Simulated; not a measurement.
Reaction (substitution at a C–Ge bond): `N[CH](O)[GeH3]` + `SS` → `NC(O)SS` + GeH₄

Computed with an electronic-structure code on PBE0-D4/def2-TZVP structures; ΔE is electronic, products minus reactants. CBS: MP2 limit from def2 TZ/QZ plus the TZ coupled-cluster correction, frozen cores. This one scheme is used for every species. Functionals use def2-TZVPP. For Ge outer-core shells are correlated without core-valence functions, which leaves a few kJ/mol of doubt a bond. Scalar relativity is left out up to krypton. Each species was taken in one conformer, which may not be the lowest.

```
             level  ΔE (kcal/mol)
           ωB97M-V           -8.9
    MP2/def2-TZVPP           -9.0
     HF/def2-QZVPP           -6.7
SCS-MP2/def2-QZVPP           -7.9
```

Task: What does CCSD(T)/CBS give? (Estimate.)

Result: The calculation gave: -7.9 kcal/mol. The listed levels differ from it by -1.0, -1.1, 1.2, 0.0 kcal/mol.

Largest T1 diagnostic among the species: 0.012.

In def2-TZVPP, CCSD(T) changes the Hartree–Fock value by −1.3 kcal/mol (the triples alone add −1.0 kcal/mol) and MP2 changes it by −2.2 kcal/mol. The D4 term adds −1.5 kcal/mol with B3LYP and −0.8 kcal/mol with PBE0; it sums over pairs of atoms, weighted by their polarisabilities, and B3LYP, whose exchange is more repulsive, gets the larger term.

B3LYP here is the variant with VWN-RPA as its local correlation; programs differ in this.

CCSD(T)/CBS has its own doubt, a few kJ/mol and more with outer-core shells, so smaller differences from it don't rank the levels.

Wall-clock times of runs on species here (4 to 11 atoms): PBE0-D4/def2-TZVPP single point (4 runs), 0.65 to 14 s each on 2 to 4 threads; wB97M-V/def2-TZVPP single point (4 runs), 2.6 to 28 s each on 2 to 4 threads; CCSD(T)/def2-QZVPP single point (2 runs), 21 to 33 s each on 2 threads; CCSD(T)/def2-TZVPP single point (4 runs), 2.1 s to 3.7 min each on 2 to 4 threads. They ran on Arm Neoverse V1 or Arm Neoverse V2 (where recorded). Some hosts were shared, and the program was a development build.
